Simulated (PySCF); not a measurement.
**[Ra(NC)]+ at several levels of theory**

Computed with PySCF 2.14.0 (density fitting, no spin-orbit coupling) at the geometry relaxed with PBE:

```xyz
3
[Ra(NC)]+ (singlet)
Ra    0.0000    0.0000   -0.1939
N     0.0000    0.0000    2.2745
C     0.0000    0.0000    3.4743
```

```json
{"level": "PBE", "basis": "Ra CRENBL with ECP78, N def2-SVP, C def2-SVP", "state": "singlet", "HOMO (eV)": "-9.28", "gap (eV)": "2.11", "charge on Ra1 (e)": "1.49", "dipole about the centre of mass (D)": "9.30", "largest force component (eV/Å)": "0.01"}
{"level": "PBE0", "basis": "the same", "state": "singlet", "HOMO (eV)": "-10.71", "gap (eV)": "4.21", "charge on Ra1 (e)": "1.56", "dipole about the centre of mass (D)": "9.75", "largest force component (eV/Å)": "1.30"}
{"level": "HF", "basis": "the same", "state": "singlet", "HOMO (eV)": "-14.54", "gap (eV)": "9.92", "charge on Ra1 (e)": "1.69", "dipole about the centre of mass (D)": "10.26", "largest force component (eV/Å)": "3.89"}
{"level": "B3LYP", "basis": "the same", "state": "singlet", "HOMO (eV)": "-10.48", "gap (eV)": "3.64", "charge on Ra1 (e)": "1.53", "dipole about the centre of mass (D)": "9.65", "largest force component (eV/Å)": "1.19"}
{"level": "PBE", "basis": "Ra CRENBL with ECP78, N def2-TZVP, C def2-TZVP", "state": "singlet", "HOMO (eV)": "-9.42", "gap (eV)": "2.25", "charge on Ra1 (e)": "1.62", "dipole about the centre of mass (D)": "9.39", "largest force component (eV/Å)": "0.82"}
{"level": "PBE", "basis": "Ra cc-pVDZ-X2C, N x2c-SVPall, C x2c-SVPall", "state": "singlet", "HOMO (eV)": "-9.29", "gap (eV)": "1.86", "charge on Ra1 (e)": "1.43", "dipole about the centre of mass (D)": "9.25", "largest force component (eV/Å)": "0.12"}
```

Charges are Mulliken's, which hang on the basis. The relaxation used the grid (50, 194), these runs (75, 302) or, all-electron (x2c bases, spin-free X2C Hamiltonian), (99, 590).

Task: What does BLYP with Ra CRENBL with ECP78, N def2-SVP, C def2-SVP give here?

Result: state singlet, HOMO (eV) -9.19, gap (eV) 1.97, charge on Ra1 (e) 1.47, dipole about the centre of mass (D) 9.25, largest force component (eV/Å) 0.20. Time: 1.6 s on 2 threads of Intel(R) Xeon(R) Platinum 8375C CPU @ 2.90GHz (Ice Lake) (shared host), from an already converged density.

In the first row's basis the gap widens with exact exchange: 2.0 to 2.1 eV for BLYP, PBE (none); 3.6 to 4.2 eV for B3LYP, PBE0 (a fixed share); 9.9 eV for Hartree–Fock (rising or full at long range).
